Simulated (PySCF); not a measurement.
CH8FNSi2, SMILES F[SiH2][SiH2]CN. Heavy atoms are numbered as in [NH2:1][CH2:2][SiH2:3][SiH2:4][F:5]. Hydrogens are named by the atom that carries them.

Coordinates come from a PBE0-D3(BJ)/def2-SVP optimisation. The structure was generated by enumeration, and PubChem lists no compound with its InChIKey, so it may never have been made. One conformer was computed; it need not be the lowest.

All values below come from PySCF with ωB97X/def2-TZVP.

Atomic charges (e), one atom of each kind:

```json
[
 {"atom": "N1 (NH2)", "meta-Löwdin": "(withheld)", "Mulliken": "-0.49", "IAO": "-0.58"},
 {"atom": "C2 (CH2)", "meta-Löwdin": "(withheld)", "Mulliken": "-0.25", "IAO": "-0.41"},
 {"atom": "Si3 (SiH2)", "meta-Löwdin": "(withheld)", "Mulliken": "0.11", "IAO": "0.44"},
 {"atom": "Si4 (SiH2)", "meta-Löwdin": "0.72", "Mulliken": "0.42", "IAO": "0.83"},
 {"atom": "F5", "meta-Löwdin": "-0.52", "Mulliken": "-0.34", "IAO": "-0.55"},
 {"atom": "H on N1", "meta-Löwdin": "(withheld)", "Mulliken": "0.22", "IAO": "0.25"},
 {"atom": "H on C2", "meta-Löwdin": "0.12", "Mulliken": "0.14", "IAO": "0.15"},
 {"atom": "H on Si3", "meta-Löwdin": "-0.10", "Mulliken": "-0.03", "IAO": "-0.13"},
 {"atom": "H on Si4", "meta-Löwdin": "-0.11", "Mulliken": "-0.04", "IAO": "-0.15"}
]
```

### Question
What belongs in the gaps? (Estimate from the structure and the level; the computed values follow.)

### Answer

- N1 (NH2), meta-Löwdin: -0.50
- C2 (CH2), meta-Löwdin: -0.31
- Si3 (SiH2), meta-Löwdin: 0.35
- H on N1, meta-Löwdin: 0.22

Computed Mayer and Wiberg (Löwdin basis) orders of the bonds:
```tsv
bond	Mayer	Wiberg
N1–C2	0.99	1.48
C2–Si3	1.00	1.16
Si3–Si4	0.93	1.10
Si4–F5	1.04	1.68
```
